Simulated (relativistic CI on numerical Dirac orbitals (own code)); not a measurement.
## Electric-dipole lines of Sg⁵¹⁺

These numbers are calculated, not measured: Dirac-Coulomb-Breit CI, separate exchange-only KLI orbitals for each configuration, model QED (radiative potential, 1s self-energy scaled to tabulated hydrogen-like ionisation energies), unscaled Slater integrals (own radial code, finite nucleus).

Configuration list (outside the closed core [Ar] 3d10): 4s2.4p6.4d10.4f9, 4s2.4p6.4d9.4f10, 4s2.4p5.4d10.4f10, 4s2.4p6.4d10.4f7.5s2, 4s.4p6.4d10.4f10, 4p6.4d10.4f11, 4p6.4d10.4f10.5s, 4p6.4d10.4f9.5s2. Levels of other configurations are missing.

```
λ vac (Å)                            Lower                           Upper   A (s⁻¹)        gf  Branching (%)
   30.749   4s2.4p6.4d10.4f9 4K°_17/2 [12]  4s2.4p6.4d9.4f10 6K_19/2 [200]  2.14e+10  6.06e-02           69.0
   30.798   4s2.4p6.4d10.4f9 4M°_21/2 [13]  4s2.4p6.4d9.4f10 6K_19/2 [200]  2.64e+09  7.51e-03            8.5
   30.830   4s2.4p6.4d10.4f9 4L°_19/2 [14]  4s2.4p6.4d9.4f10 6K_19/2 [200]  3.07e+09  8.76e-03            9.9
   31.100   4s2.4p6.4d10.4f9 4M°_21/2 [13]  4s2.4p6.4d9.4f10 6L_21/2 [199]  9.01e+09  2.87e-02           44.8
   31.132   4s2.4p6.4d10.4f9 4L°_19/2 [14]  4s2.4p6.4d9.4f10 6L_21/2 [199]  1.05e+10  3.35e-02           52.1
   31.942   4s2.4p6.4d10.4f9 2L°_17/2 [30]  4s2.4p6.4d9.4f10 6K_19/2 [200]  2.39e+09  7.31e-03            7.7
   33.080   4s2.4p6.4d10.4f9 4K°_17/2 [51]  4s2.4p6.4d9.4f10 6K_19/2 [200]  8.19e+07  2.69e-04            0.3
   33.104   4s2.4p6.4d10.4f9 4M°_19/2 [52]  4s2.4p6.4d9.4f10 6K_19/2 [200]  5.47e+07  1.80e-04            0.2
   33.408   4s2.4p6.4d10.4f9 2M°_19/2 [60]  4s2.4p6.4d9.4f10 6K_19/2 [200]  8.18e+06  2.74e-05            0.0
   33.452   4s2.4p6.4d10.4f9 4M°_19/2 [52]  4s2.4p6.4d9.4f10 6L_21/2 [199]  6.03e+08  2.22e-03            3.0
   33.637   4s2.4p6.4d10.4f9 2L°_17/2 [65]  4s2.4p6.4d9.4f10 6K_19/2 [200]  7.33e+08  2.49e-03            2.4
   33.763   4s2.4p6.4d10.4f9 2M°_19/2 [60]  4s2.4p6.4d9.4f10 6L_21/2 [199]  3.21e+06  1.21e-05            0.0
   34.098   4s2.4p6.4d10.4f9 2O°_23/2 [71]  4s2.4p6.4d9.4f10 6L_21/2 [199]  1.03e+05  3.96e-07            0.0
   34.140   4s2.4p6.4d10.4f9 2L°_17/2 [81]  4s2.4p6.4d9.4f10 6K_19/2 [200]  5.46e+08  1.91e-03            1.8
   34.621   4s2.4p6.4d10.4f9 2M°_19/2 [89]  4s2.4p6.4d9.4f10 6K_19/2 [200]  1.97e+06  7.06e-06            0.0
   34.684   4s2.4p6.4d10.4f9 2M°_17/2 [93]  4s2.4p6.4d9.4f10 6K_19/2 [200]  3.25e+07  1.17e-04            0.1
   35.003   4s2.4p6.4d10.4f9 2M°_19/2 [89]  4s2.4p6.4d9.4f10 6L_21/2 [199]  5.91e+05  2.39e-06            0.0
   36.124  4s2.4p6.4d10.4f9 4M°_17/2 [122]  4s2.4p6.4d9.4f10 6K_19/2 [200]  4.05e+06  1.59e-05            0.0
   37.282  4s2.4p6.4d10.4f9 2M°_19/2 [141]  4s2.4p6.4d9.4f10 6L_21/2 [199]  3.76e+05  1.72e-06            0.0
   38.787  4s2.4p6.4d10.4f9 2L°_17/2 [166]  4s2.4p6.4d9.4f10 6K_19/2 [200]  6.57e+05  2.96e-06            0.0
```

Terms are leading LS components. Brackets give the number of a level in order of energy, since labels repeat. The list gives strong lines, with weight on those to low levels, without lines whose two gauges differ by over a factor of 2.5, among the lowest 200 of 2768 levels, so that lines to higher ones, which can be the strongest, are missing. Levels whose partners in the same complex of configurations lie outside the list can be far off, and so can their lines. Rates are taken at the computed energies, electric ones in the length gauge.

At this charge energies of transitions that change n are usually good to better than 1 %, and those within a shell (Δn = 0) to a few per cent.

Problem. From the table, what is the radiative lifetime of 4s2.4p6.4d9.4f10 6K_19/2?

Solution. The listed rates from this level add up to about 3.09e+10 s⁻¹, 100 % of its decay; with all channels τ = 3.23e-11 s.

LS names give the leading component of a level, which can be under half, so a name can repeat, a term be missing and a line seem to break the LS rules.

The calculation behind this took 1.6 s on one thread (processor not recorded).
